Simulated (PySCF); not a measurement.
Species: C7H11N3.
Bonds: C1–C2 (aromatic), C2–N3 (aromatic), N3–N4 (aromatic), N4–C5, C5–C6, C6–C7, C7–C8, C8–C9, N4–N10 (aromatic), C1–N10 (aromatic), C5–C9. Hydrogens: H11 on C1; H12 on C2; H13 on C5; H14, H15 on C6; H16, H17 on C7; H18, H19 on C8; H20, H21 on C9.

Definitions: NICS(0) = −σiso at the ring centroid; NICS(1) = −σiso and NICS(1)zz = −σzz at ±1 Å along the ring normal z. Level: GIAO PBE0/pcSseg-1 (PySCF, non-relativistic, gas phase) on the GFN2-xTB geometry, one conformer.

Rings: 1. C1–C2–N3–N4–N10; 2. C5–C6–C7–C8–C9.

| set | NICS(0) | NICS(1), two faces | NICS(1)zz, two faces |
| --- | --- | --- | --- |
| P | -13.9 | -13.8 / -13.5 | -34.6 / -33.7 |
| Q | -4.8 | -4.1 / -2.6 | -5.5 / -4.0 |

Question: Which set (ppm) belongs to which ring?

Answer: P = 1, Q = 2.
- 1 (5-membered ring with 3 N; formal bonds all aromatic): mean NICS(1)zz -34.1 ppm, shielded. For a flat ring without four-coordinate atoms the NICS criterion counts such a value as aromatic.
- 2 (5-membered carbocycle; formal bonds all single): mean NICS(1)zz -4.7 ppm, shielded. C5, C6, C7, C8, C9 have four or more neighbours, so the value isn't read as a sign of a π ring current.

Question: How do the rings differ in shape?

Answer: 
```csv
ring,bond lengths (Å),rms pucker (Å),HOMA,nearest outside atom to a NICS(1) probe (Å)
1,"1.395, 1.326, 1.309, 1.309, 1.325",0.00,0.99,hydrogen 2.42
2,"1.542, 1.529, 1.525, 1.526, 1.542",0.19,–,hydrogen 1.34
```

HOMA = 1 − mean of α(R − Ropt)² over the ring bonds, with Krygowski's 1993 parameters (CC: Ropt 1.388 Å, α 257.7 Å⁻²; CN: Ropt 1.334 Å, α 93.52 Å⁻²; NN: Ropt 1.309 Å, α 130.33 Å⁻²). A dash marks a ring with a four-coordinate atom, a triple bond, no multiple bond or a kind of bond without parameters.

Cost: the PBE0/pcSseg-1 NMR shielding run behind this (21 atoms in its input) needed 2.3 min of wall time on one thread (processor not recorded).
